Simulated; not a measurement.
Values are calculated unless marked as measured or tabulated.
Fm16+, 84 electrons, occupied as [Hg] 5f4.

Code: a radial shooting solver on a logarithmic mesh with Libxc functionals. Model: non-relativistic Kohn-Sham, PBE, spin-polarised, spherical densities, point nucleus; open shells are filled with parallel spins first (spin-orbit coupling, left out, can overturn this in heavy ions); relativity is left out, which matters for an element this heavy.

Energy parts (eV):
part                       energy
total                  -849264.03
kinetic                 849124.03
electron-nucleus      -1988094.44
Hartree                 302951.11
exchange-correlation    -13244.72

Orbitals (lengths in bohr, moments of r in powers of bohr; r(90%) holds 90 % of the orbital's charge):
orbital  occ.  eigenvalue (eV)      <r^2>  r(90%)
1s up       1        -119776.7  0.0003050  0.0268
1s down     1        -119776.7  0.0003050  0.0268
2s up       1        -21393.26   0.004655  0.0965
2s down     1        -21393.16   0.004655  0.0965
2p up       3        -20766.80   0.003410  0.0856
2p down     3        -20766.75   0.003410  0.0856
3s up       1        -5777.599    0.02768   0.227
3s down     1        -5776.374    0.02767   0.227
3p up       3        -5465.611    0.02514   0.219
3p down     3        -5464.483    0.02514   0.219
3d up       5        -4882.569    0.01887   0.196
3d down     5        -4881.734    0.01886   0.196
4s up       1        -1751.712     0.1205   0.465
4s down     1        -1751.252     0.1204   0.465
4p up       3        -1603.312     0.1198   0.467
4p down     3        -1602.821     0.1197   0.467
4d up       5        -1325.552     0.1162   0.468
4d down     5        -1324.964     0.1161   0.468
4f up       7        -937.8732     0.1036   0.457
4f down     7        -936.9417     0.1035   0.457
5s up       1        -620.8475     0.4687   0.908
5s down     1        -617.1351     0.4676   0.907
5p up       3        -558.9051     0.4973   0.939
5p down     3        -555.1160     0.4963   0.939
5d up       5        -447.5886     0.5681    1.02
5d down     5        -443.6827     0.5673    1.01
5f up       4        -308.3487     0.7474    1.19
5f down     0        -304.4212     0.7501    1.19
6s up       1        -291.8820      1.606    1.66
6s down     1        -289.3524      1.622    1.67
6p up       0        -267.0378      1.760    1.74
6p down     0        -264.7466      1.779    1.75
7s up       0        -172.5996      4.233    2.67
7s down     0        -171.6807      4.270    2.68

The highest occupied level is 6s down at -289.35 eV. The configuration is held as typed, so some empty levels lie below it. Virial ratio -V/T = 2.00016. Summed over all electrons, <r^2> = 19.81 bohr^2, which gives a Langevin (diamagnetic) susceptibility term of -15.7 x 10^-6 cm^3/mol.

Time and hardware: the calculation behind this took 0.23 s on one thread (processor not recorded).
